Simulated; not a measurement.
Saddle point of CH5InO2, singlet (CH₅InO₂ ([CH3][In]([OH])[OH]) → CH₃InO ([CH3][In][O]) + H₂O (still joined by a long In–O bond); bonds formed: O2–H4; bonds broken: O3–H4; bonds weakened to dative contacts: In1–O2), PBE0-D4/def2-TZVP structure:

```
9
angstrom
In -0.5093 -0.4879 -0.2682
O 1.3520 -1.2510 0.8858
O -0.6315 -2.3377 0.0481
H 0.6024 -2.0388 0.6816
C -0.5794 1.5570 -0.7364
H 1.5216 -1.1718 1.8276
H -1.2609 1.7315 -1.5676
H 0.4244 1.8835 -1.0066
H -0.9193 2.1154 0.1356
```

Energies are electronic, without zero-point energy. Barriers and step energies count from the start structure reached by relaxing down the imaginary mode; all methods use the PBE0-D4 structures, on which another method's saddle can fall below an end. Computed with an electronic-structure code (basis: def2-TZVPP, with def2-QZVPP for the basis limit); correlated methods freeze the cores. Filled d shells of the heavier atoms are correlated. Core potentials replace the inner electrons of the atoms past krypton. The def2 sets are not built for correlating such inner shells, so the correlated values are less sure here. B3LYP uses VWN-RPA correlation. Extrapolation: Hartree–Fock as exp(−7.88 √X), correlation as X^−2.97.

```
      method  barrier (kcal/mol)  step energy (kcal/mol)
       SPW92               26.44                   28.31
      PBE-D4               30.35                   29.34
     BLYP-D4               31.54                   28.98
   r2SCAN-D4                   ?                   33.72
      B97M-V               37.20                   34.81
     PBE0-D4               36.77                   35.95
    B3LYP-D4               36.56                   34.44
  r2SCAN0-D4               39.00                   38.53
    BHLYP-D4               43.82                   41.80
CAM-B3LYP-D4                   ?                   37.77
     wB97X-V               40.53                   39.53
     wB97M-V               39.91                   38.73
      B2PLYP               36.02                   33.81
    PBE-QIDH               38.81                   37.82
  RPA on PBE               36.25                   34.41
          HF               55.69                   52.35
         MP2                   ?                   33.70
        CCSD               41.81                   40.09
     CCSD(T)               38.20                   36.51
```

(1) Fill in the withheld barriers. (An estimate is asked for; the value comes from the calculation.)

T1 diagnostic: at most 0.024.

Results:

(1) By the calculation: r2SCAN-D4 34.25; MP2 35.39; CAM-B3LYP-D4 38.98 kcal/mol. Each is the energy of the saddle less that of the start structure, by the same method.

For comparison, the barrier by CCSD(T) at an estimated basis limit (MP2 extrapolated from triple and quadruple zeta, plus CCSD(T) − MP2 in triple zeta) is 38.65 kcal/mol.

Labels in which every atom is bracketed show which atoms are joined, not bond orders.

For scale, one of the runs: CCSD(T)/def2-TZVPP, 213 basis functions, launched by `dft run in.yaml --threads 4 --pin off --events-out ev --progress --plain --max-ram 9574MiB`. The run took 61 s on 4 CPU threads of an Intel Xeon Platinum 8488C (shared host), with 3.5 GiB of host memory at its peak.
